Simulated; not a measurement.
Shift of the 1s eigenvalue on ionisation to the NIST ground configuration of the next ion, ion minus parent (eV) across the periodic table, ions of charge +1 in their NIST ground configurations, period by period with the f blocks last; some elements are not shown. Calculated with a radial shooting solver on a logarithmic mesh with Libxc functionals: scalar-relativistic Kohn-Sham, r2SCAN, spin-unpolarised, spherical densities, finite nucleus; meta-GGA in the generalised Kohn-Sham scheme; Fermi nuclear charge, rms radius of each element as measured or else 0.836 A^(1/3) + 0.57 fm.

Li -37.70  Be -14.32  B -17.56  C -19.95  N -22.10  O -24.19  F -26.24  Ne -28.24
Mg -11.10  Al -12.65  Si -12.16  P -13.33  S -14.48  Cl -15.62  Ar -16.74
K -17.86  Ca -8.29  Sc -8.38  Ti -8.64  V -13.70  Cr -14.32  Mn -9.58  Fe -9.90  Co -16.10  Ni -16.68  Cu -17.24  Zn -11.17  Ga -12.20  Ge -11.12  As -11.83  Se -12.55  Br -13.25  Kr -13.95
Rb -14.64  Sr -7.48  Zr -7.78  Nb -11.30  Mo -11.90  Tc -8.62  Ru -13.08  Rh -13.64  Pd -14.20  Ag -14.75  Cd -9.99  In -10.65  Sn -9.59  Sb -10.09  Te -10.59  I -11.09  Xe -11.58
Cs -12.06  Ba -6.60  Lu -8.44  Hf -5.71  Ta -8.31  W -8.56  Re -8.82  Os -9.08  Ir -9.34  Pt -12.96  Au -13.40  Hg -10.11  Tl -10.65  Pb -9.13  Bi -9.53  Po -9.93  At -10.33  Rn -10.72
Fr -11.11  Ra -6.54  Lr -8.51  Rf -10.43  Db -8.81  Sg -9.02  Bh -9.25  Hs -9.50
La -8.97  Ce -2.58  Pr -6.67  Nd -6.78  Pm -6.89  Sm -6.99  Eu -7.10  Gd -7.33  Tb -7.29  Dy -7.39  Ho -7.48  Er -7.58  Tm -7.67  Yb -7.76
Ac -7.00  Th -1.01  Pa -5.47  U -1.42  Np -2.68  Pu -6.97  Am -7.12  Cm -1.08  Bk -7.38  Cf -7.51  Es -7.63  Fm -7.75  Md -7.87  No -7.98

Timing: 208 timed runs behind this took 0.06 to 7.2 s of wall time each (median 0.24 s), on one thread (processor not recorded).
